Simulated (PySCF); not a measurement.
Here is a job for PySCF.
```python
from pyscf import gto, scf, dft

mol = gto.M(
    atom='''
C    -0.47320977    0.10465327   -0.01136862
N     0.71144548   -0.15734057    0.01709212
H    -1.26811447   -0.64983981    0.04145278
H    -0.87274529    1.12330419   -0.09288584
''',
    basis='cc-pvdz',
    spin=1,
    verbose=4,
)

mf = dft.UKS(mol)
mf.xc = 'blyp'
mf.grids.atom_grid = (99, 590)
mf.grids.prune = None
mf.kernel()
```

Task: Estimate the <S^2> that BLYP/cc-pVDZ run with PySCF returns for this input.

Result: 0.756

Task: What total energy does BLYP/cc-pVDZ give?

Result: -93.9511 Eh

Task: Estimate the HOMO energy that BLYP/cc-pVDZ returns for this input.

Result: -5.58 eV

Task: Estimate the dipole moment that BLYP/cc-pVDZ returns for this input.

Result: 2.20 D

Task: What is the computed number of basis functions (BLYP/cc-pVDZ)?

Result: 38

Task: Give the Mulliken (on the basis functions themselves) charges in atom order at the level BLYP/cc-pVDZ.

Result: C1 0.04, N2 -0.11, H3 0.03, H4 0.03

These values belong to the state on which the SCF converged, which isn't shown to be the lowest.
